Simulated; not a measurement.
Computed order of ionisation of barium. At each step one electron was removed from each of the four highest sub-shells of the ion before, moves of one valence electron (up to charge 6) and the configuration listed by NIST were tried, and the lowest configuration was kept. Calculated with a radial shooting solver on a logarithmic mesh with Libxc functionals: Dirac Kohn-Sham, relativistic LDA (MacDonald-Vosko exchange, VWN5 correlation), spin-unpolarised, spherical densities, finite nucleus; Fermi nuclear charge, rms radius of each element as measured or else 0.836 A^(1/3) + 0.57 fm. Sub-shells are occupied by j as written (lower j first in brackets).

| species | lowest configuration found | NIST configuration | margin to the next tried (eV) | IE (eV) | NIST IE (eV) | kind |
|---|---|---|---|---|---|---|
| Ba | [Xe] 6s2 | same | 1.267 | 5.529 | 5.212 | exp. |
| Ba+ | [Xe] 6s1 | same | 0.621 | 10.150 | 10.004 | exp. |
| Ba2+ | [Xe] | same | 18.781 | 35.909 | 35.844 | exp. |
| Ba3+ | [Kr] 4d10 5s2 5p(1/2: 2, 3/2: 3) | same | 2.342 | 47.359 | 47.0 | semi-emp. |
| Ba4+ | [Kr] 4d10 5s2 5p(1/2: 2, 3/2: 2) | same | 2.527 | 59.365 | 58 | theory |
| Ba5+ | [Kr] 4d10 5s2 5p(1/2: 2, 3/2: 1) | same | 2.720 | 71.857 | 71 | theory |
| Ba6+ | [Kr] 4d10 5s2 5p(1/2: 2, 3/2: 0) | same | 2.920 | 87.899 | 86 | theory |
| Ba7+ | [Kr] 4d10 5s2 5p(1/2: 1, 3/2: 0) | same | 15.944 | 101.60 | 101 | theory |
| Ba8+ | [Kr] 4d10 5s2 | same | 16.458 | 132.55 | 131 | semi-emp. |
| Ba9+ | [Kr] 4d10 5s1 | same | 71.639 | 147.69 | 146.5 | semi-emp. |
| Ba10+ | [Kr] 4d10 | same | 75.241 | 242.14 | 241 | theory |
| Ba11+ | [Kr] 4d(3/2: 4, 5/2: 5) | same | 2.882 | 269.92 | 267 | theory |
| Ba12+ | [Kr] 4d(3/2: 4, 5/2: 4) | same | 2.996 | 298.46 | 296 | theory |
| Ba13+ | [Kr] 4d(3/2: 4, 5/2: 3) | same | 3.111 | 327.73 | 325 | theory |

Reference values: NIST Atomic Spectra Database (exp. = measured, semi-emp. = semi-empirical, theory = theoretical value adopted there). Spin polarisation and multiplet splitting are left out, so open shells lie too high by an amount that depends on their filling.

Beside tabulated values, note that spin-unpolarised runs miss the spin-polarisation part of the exchange energy of open shells.

Timing: 15 timed runs behind this took 0.13 to 5.4 s of wall time each (median 0.16 s), on one thread (processor not recorded).
